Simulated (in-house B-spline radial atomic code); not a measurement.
# Am33+: [Kr] 4d10 (4f5/2)5 (4f7/2)8 5s2 5p1 (with a hole in an inner shell)

Computed with an all-electron radial atomic-structure program (B-spline basis): Dirac-Hartree-Fock, average of the jj configuration, Fermi nucleus of rms radius 5.9048 fm.

Z_r = [3n² - l(l+1)]/(2<r>); Z_e = n√(-2ε); the last column is Slater's effective charge. Values are occupation-weighted means over j. An effective charge above Z reflects the relativistic contraction of the inner shells.

```tsv
shell	electrons	ε (eV)	<r> (bohr)	Z_r	Z_e	Slater
1s	2	-126960	0.01302	115.25	96.60	94.70
2s	2	-25043	0.05376	111.62	85.81	90.85
2p	6	-21188	0.05045	99.11	78.92	90.85
3s	2	-7226.6	0.1398	96.54	69.14	83.75
3p	6	-6131.4	0.1438	86.94	63.69	83.75
3d	10	-5047.8	0.1326	79.18	57.78	73.85
4s	2	-2631.4	0.3004	79.89	55.63	67.25
4p	6	-2257.1	0.3207	71.73	51.52	67.25
4d	10	-1843.8	0.3313	63.40	46.56	55.85
4f	13	-1446.3	0.3186	56.50	41.24	44.80
5s	2	-1240.3	0.5752	65.19	47.74	39.95
5p	1	-1107.5	0.6187	59.00	45.11	39.95
```

The least bound orbital is 5p3/2 at -1077 eV, and it is also the most diffuse (<r> = 0.6354 bohr). The part-filled 4f shell lies below the filled 5s shell in orbital energy.

For the 1s electron the small component carries 13.7 % of the norm, the zero-frequency Breit interaction raises the level by 571 eV, self-energy by 399.4 eV, and vacuum polarisation lowers it by 104.4 eV.

Time and hardware: the run behind this took 1.8 s of wall time on one thread (processor not recorded).
